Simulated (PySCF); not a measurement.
Excitations are Tamm–Dancoff values on a coarser integration grid. The basis has no diffuse functions, so Rydberg states are missing or too high.

Cartesian coordinates (Å):
```xyz
6

Ge     0.7470     0.0150    -0.1216
Ge    -1.4433    -0.2419    -1.0014
H      1.8049    -1.0970    -0.2254
H      1.2395     1.0357     0.9174
H     -1.8198     1.0748    -0.2029
H     -0.5284    -0.7865     0.6339
```
Charge 0, spin multiplicity 1.

Problem. What T1 excitation (TDA), S1–T1 gap (TDA) and HOMO does CAM-B3LYP-D3(BJ)/def2-TZVP run with PySCF 2.14.0 give?

Solution. 
```yaml
T1 excitation (TDA): 2.69 eV
S1–T1 gap (TDA): 1.09 eV
HOMO: -8.00 eV
```
